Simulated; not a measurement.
Values are calculated unless marked as measured or tabulated.
The beryllium ion Be2+, 2 electrons, occupied as [He].

Code: a radial shooting solver on a logarithmic mesh with Libxc functionals. Model: scalar-relativistic Kohn-Sham, PW91, spin-polarised, spherical densities, point nucleus.

Energy parts (eV):
| part | energy |
|---|---|
| total | -371.074 |
| kinetic | 369.973 |
| electron-nucleus | -802.056 |
| Hartree | 123.335 |
| exchange-correlation | -62.326 |

Orbitals (lengths in bohr, moments of r in powers of bohr; r(max) is where P^2 peaks):
| orbital | occ. | eigenvalue (eV) | r(max) |
|---|---|---|---|
| 1s | 2 | -132.5441 | 0.2651 |

The highest occupied level is 1s at -132.54 eV. The density falls to 0.001 e/bohr^3 at r = 1.47 bohr. For comparison, the ionisation energy in NIST's Atomic Spectra Database is 153.90 eV (theoretical). In exact Kohn-Sham theory the highest level is minus the ionisation energy, but local and semilocal functionals leave it too shallow, through self-interaction and a potential that decays too fast; potentials with the right tail come closer.

The calculation behind this took 0.06 s (wall time) on one thread (processor not recorded).
